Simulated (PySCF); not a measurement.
C₅H₆O₂, SMILES C1C(=O)C=CCO1.

Geometry optimised at B3LYP-D3(BJ)/def2-SVP. The values are those of a single conformer.

Vertical ionisation energy (IE) and electron affinity (EA) in eV. Rows of orbital energies are one-electron estimates. Where ΔSCF, EOM or ADC give a negative EA the extra electron is unbound and the value depends on the basis.

| level | IE | EA |
|---|---|---|
| −ε(HOMO), −ε(LUMO), r2SCAN/def2-TZVP (PySCF) | 5.76 | 2.59 |
| −ε(HOMO), −ε(LUMO), PBE/def2-TZVP (PySCF) | 5.47 | 2.74 |
